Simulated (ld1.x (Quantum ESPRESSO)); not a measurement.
**Pseudopotential generation for strontium: TM, PBE, scalar-relativistic.**

- Element: Sr (Z = 38)
- Generator: ld1.x (Quantum ESPRESSO) 7.5
- Type: norm-conserving Troullier–Martins (Kleinman–Bylander form)
- Functional: PBE
- Relativity: scalar-relativistic
- Frozen core: [Ar] 3d10
- Valence charge: 10
- Reference configuration: 4s2 4p6 4d0 5s2 5p0
- Partial waves: 4s (bound): rc 2.10 bohr; 4p (bound): rc 2.20 bohr; 4d (bound, empty): rc 0.50 bohr
- Local potential: the d channel
- Core correction: none

Occupied shells without a wave of their own: 5s. They enter only through the test configuration that unscreens the potential.

All-electron outer shells of the reference configuration (PBE, scalar-relativistic, ld1.x):

```tsv
shell	level (eV)	outermost node (bohr)	outermost maximum (bohr)
3p	-256.15	0.19	0.43
3d	-128.02	–	0.38
4s	-40.90	0.59	1.19
4p	-22.82	0.61	1.33
5s	-3.53	1.65	3.72
5p	-1.28	1.96	4.83
4d	-1.28	0.65	2.12
```

Problem. Does this generation succeed?

Solution. No. ld1.x (Quantum ESPRESSO) 7.5 stopped with "run_pseudo: Errors in PS-KS equation": the pseudo-atom solver did not find the valence states with the expected number of nodes, which is the usual sign of a ghost state. The 4d radius of 0.50 bohr lies inside the outermost node of the all-electron wave at 0.65 bohr. Before that it printed "Warning: n=2, l=0 expected 1 nodes, found 3".

The run behind this lasted 0.68 s of wall time on one thread (processor not recorded).
